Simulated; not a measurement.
All-electron atom: Br3+ in [Ar] 3d8 4s2 4p2 4d2 (not the ground configuration).

Calculated with a radial shooting solver on a logarithmic mesh with Libxc functionals: Dirac Kohn-Sham, exchange-only PBE, spin-unpolarised, spherical densities, point nucleus; open shells fill j = l - 1/2 first.

Energy parts (hartree):
total: -2595.36420
kinetic: 2663.55206
electron-nucleus: -6193.46884
Hartree: 1022.29376
exchange: -87.74117

Orbitals (lengths in bohr, moments of r in powers of bohr; <r^-3> diverges for s and p1/2; r(90%) holds 90 % of the orbital's charge):
orbital,occ.,eigenvalue (hartree),<r>,r(90%),<1/r>,<r^-3>
1s1/2,2,-492.2065,0.04275,0.0764,35.66,-
2s1/2,2,-66.63361,0.1892,0.293,7.957,-
2p1/2,2,-60.30121,0.1627,0.266,7.923,-
2p3/2,4,-58.55532,0.1666,0.272,7.663,1299
3s1/2,2,-11.35523,0.5417,0.803,2.656,-
3p1/2,2,-9.14791,0.5434,0.826,2.548,-
3p3/2,4,-8.88298,0.5530,0.840,2.487,199.0
3d3/2,4,-5.06580,0.5510,0.892,2.267,26.32
3d5/2,4,-5.02130,0.5543,0.897,2.251,25.49
4s1/2,2,-2.34301,1.430,2.08,0.9439,-
4p1/2,2,-1.77119,1.582,2.33,0.8433,-
4p3/2,0,-1.73577,1.605,2.36,0.8283,26.74
4d3/2,2,-0.92269,2.145,3.26,0.6086,2.221
4d5/2,0,-0.91900,2.154,3.28,0.6059,2.156
5s1/2,0,-0.79252,3.303,4.68,0.3982,-
5p1/2,0,-0.64015,3.742,5.31,0.3514,-
5p3/2,0,-0.63282,3.780,5.36,0.3474,5.563

The highest occupied level is 4d3/2 at -25.108 eV. The configuration is held as typed, so some empty levels lie below it. Summed over all electrons, <r^2> = 27.05 bohr^2, which gives a Langevin (diamagnetic) susceptibility term of -21.4 x 10^-6 cm^3/mol. The density falls to 0.001 e/bohr^3 at r = 3.73 bohr.

Run on one thread of a shared host, so times are rough (Arm Neoverse N1): 0.16 s of CPU time, 0.16 s wall, 14 iterations on 2501 mesh points.
